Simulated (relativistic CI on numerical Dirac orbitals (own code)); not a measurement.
Radial parameters of U41+

Calculated at this level of theory: Dirac-Coulomb-Breit CI, orbitals from a KLI potential per configuration, model QED, unscaled Slater integrals (own radial code, finite nucleus).

Slater integrals F^k, G^k are unscaled and averaged over j, outside the closed core [Ar] 3d10 4p6 4d10; ζ comes from projecting the Hamiltonian with its Breit term on Σ l·s of the shell.

- 4s²4f⁵: F^2(4f,4f) = 342930, F^4(4f,4f) = 224440, F^6(4f,4f) = 164430, ζ(4f) = 31940 cm⁻¹; <r>(4f) = 0.3087, <r^2>(4f) = 0.1085 (bohr units).
- 4s²4f⁴5s: F^2(4f,4f) = 345420, F^4(4f,4f) = 226160, F^6(4f,4f) = 165730, ζ(4f) = 32475, G^3(4f,5s) = 44952 cm⁻¹; <r>(4f) = 0.3068, <r^2>(4f) = 0.1072, <r>(5s) = 0.5534, <r^2>(5s) = 0.3419 (bohr units).
- 4s²4f⁴5p: F^2(4f,4f) = 345590, F^4(4f,4f) = 226290, F^6(4f,4f) = 165820, ζ(4f) = 32529, F^2(4f,5p) = 139300, G^2(4f,5p) = 39569, G^4(4f,5p) = 38428, ζ(5p) = 522290 cm⁻¹; <r>(4f) = 0.3067, <r^2>(4f) = 0.1071, <r>(5p) = 0.5858, <r^2>(5p) = 0.3848 (bohr units).

Averages of the first 8 configurations, taken without configuration mixing, which lowers the lowest level and can move excited configurations by several eV; other configurations of the list can lie among them:

| Configuration | Parity | States | Average energy above the lowest level (eV) |
| --- | --- | --- | --- |
| 4s²4f⁵ | odd | 2002 | 49.9 |
| 4s²4f⁴5s | even | 2002 | 392.7 |
| 4s²4f⁴5p | odd | 6006 | 530.8 |
| 4s²4f³5s² | odd | 364 | 750.7 |
| 4s²4f³5s5p | even | 4368 | 884.9 |
| 4s4f⁶ | even | 6006 | 1114.8 |
| 4s²4f³5p² | odd | 5460 | 1026.9 |
| 4s²4f⁴6s | even | 2002 | 971.5 |

Time and hardware: the calculation behind this took 1.6 s on one thread (processor not recorded).
